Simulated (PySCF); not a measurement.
**Computed properties of C3H9FSi, SMILES CC[Si@H](C)F**

C3H9FSi, SMILES CC[Si@H](C)F. Coordinates come from a B3LYP-D3(BJ)/def2-SVP optimisation. The structure was generated by enumeration; whether it is a known compound was not checked. Other conformers were not sampled. All values are computed for the isolated molecule unless a solvent is named; none is compared with measurement here.

**Structure.** All 36 harmonic modes at B3LYP-D3(BJ)/def2-SVP (PySCF) are real, so it is a minimum. With heavy atoms numbered as in [CH3:1][CH2:2][Si@H:3]([CH3:4])[F:5], the shortest bond between them is C1–C2 at 1.536 Å and the longest C2–Si3 at 1.876 Å.

**Vibrations.** The strongest infrared lines (harmonic, unscaled, degenerate partners summed) lie at 891 cm⁻¹ (177 km/mol, H 65 %, Si 18 %, C 11 %), 2219 cm⁻¹ (151 km/mol, H 97 %), 918 cm⁻¹ (147 km/mol, H 52 %, Si 27 %, F 15 %). The softest mode is at 62 cm⁻¹ and the zero-point energy is 71.1 kcal/mol.

**Electronic structure.** ωB97X/def2-TZVP (PySCF) places the frontier levels at -10.77 and 2.75 eV, a gap of 13.52 eV, and gives a dipole moment of 1.97 D and a mean polarisability of 60.5 bohr³. PBE/def2-TZVP (PySCF) at the same geometry gives -7.02 and -0.12 eV, so its gap is 6.62 eV narrower. An orbital gap is neither the optical nor the fundamental gap.

**Excitations.** TDA-ωB97X/def2-SVPD (PySCF) has S1 at 8.17 eV (152 nm, f = 0.002, weak); the most intense of the 10 singlets computed lies at 9.33 eV (f = 0.11). T1 (TDA) is at 7.82 eV, 0.35 eV under S1. TDA-PBE/def2-SVPD (PySCF) puts S1 at 6.95 eV. No vertical singlet excitation falls in the visible range (under 3.1 eV).

**NMR.** GIAO shifts at HF/pcSseg-1 (PySCF) (non-relativistic, atoms alike by connectivity averaged): ¹³C from -0.3 to 8.9 ppm against TMS; ¹H from 0.6 to 4.8 ppm against TMS; ²⁹Si at 18.5 ppm against TMS; ¹⁹F at -159.9 ppm against CFCl3.

**Solvation.** SMD-B3LYP/def2-SVP (PySCF) gives 1.2 kcal/mol in water, -2.5 kcal/mol in toluene, -3.1 kcal/mol in ethanol (1 M in both phases, gas-phase geometry); of these solvents ethanol holds the molecule best.
